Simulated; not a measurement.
Reactions of `B[SiH](F)I`.

Program: an electronic-structure code. Geometries: PBE0-D4/def2-TZVP. ΔE: electronic, gas phase. CBS: MP2 limit from def2 TZ/QZ plus the TZ coupled-cluster correction, frozen cores. This one scheme is used for every species. Functionals use def2-TZVPP. def2 core potentials past Kr. For Br, I, In outer-core shells are correlated without core-valence functions, which leaves a few kJ/mol of doubt a bond. Scalar relativity is left out up to krypton. Each species was taken in one conformer, which may not be the lowest. Close contacts that the SMILES don't draw, and that count in the energies: I···B 2.62 Å in `B[SiH](F)I`; Br···B 2.28 Å in `BC(C)Br`; S···B 2.09 Å in `B[SiH](F)[S][InH2]`; H···Al 1.92 Å in `B[S][Al]([F])[F]`.

```
                                                            reaction  CCSD/CBS(def2) (kcal/mol)  MP2/CBS(def2) (kcal/mol)  B2PLYP (kcal/mol)
                    `B[SiH](F)I` + `CB(N)N` → `BNB(C)N` + `F[SiH2]I`                      -35.4                     -34.2              -35.5
               `B[SiH](F)I` + `CB(Cl)Cl` → `F[SiH](Cl)I` + `BB(C)Cl`                       -4.0                      -1.4               -2.1
                  `B[SiH](F)I` + `CC(F)Br` → `F[SiH2]I` + `BCC(F)Br`                       -4.2                      -2.7               -3.2
`B[SiH](F)I` + `O[SiH]([SiH3])Cl` → `BO[SiH]([SiH3])Cl` + `F[SiH2]I`                      -35.9                     -34.3              -36.0
                      `B[SiH](F)I` + `CCBr` → `BC(C)Br` + `F[SiH2]I`                       -8.8                      -9.3               -8.3
             `B[SiH](F)I` + `[SH][InH2]` → `B[SiH](F)[S][InH2]` + HI                       -1.5                      -4.1                0.6
                             `B[SiH](F)I` + HCl → `B[SiH](F)Cl` + HI                       -2.4                       1.6               -2.3
                       `B[SiH](F)I` + `CCCO` → `B[SiH](O)F` + `CCCI`                      -14.5                     -13.2              -12.9
           `B[SiH](F)I` + `C[SiH](C)C` → `B[Si](C)(C)C` + `F[SiH2]I`                        3.6                       6.1                5.3
 `B[SiH](F)I` + `[F][Al]([F])[SH]` → `B[S][Al]([F])[F]` + `F[SiH2]I`                      -25.8                     -26.5              -25.0
```

**Question.** Give the CCSD(T)/CBS values in the same order. (Estimate.)

**Answer.** The program gave: -34.1, -1.9, -2.4, -34.1, -8.3, -3.0, -0.4, -13.1, 5.2, -25.5 kcal/mol.

Largest T1 diagnostic: 0.015, for `B[S][Al]([F])[F]`.

Wall times of runs on species here (2 to 16 atoms): PBE0-D4/def2-TZVPP single point (25 runs), 0.2 to 6 s each on 2 to 4 threads; PBE0-D4/def2-TZVP relaxation (25 runs), 0.65 s to 1.9 min each on 2 to 4 threads; CCSD(T)/def2-TZVPP single point (25 runs), 0.25 s to 22 min each on 2 to 4 threads, plus one NVIDIA H100 GPU for one of the runs; PBE0-D4/def2-TZVP vibrational analysis (21 runs), 1.5 s to 4.7 min each on 2 to 4 threads. They ran on various AMD EPYC, Arm Neoverse and Intel Xeon processors (where recorded). Some hosts and some GPUs were shared, so the times are rough. The program was a development build.
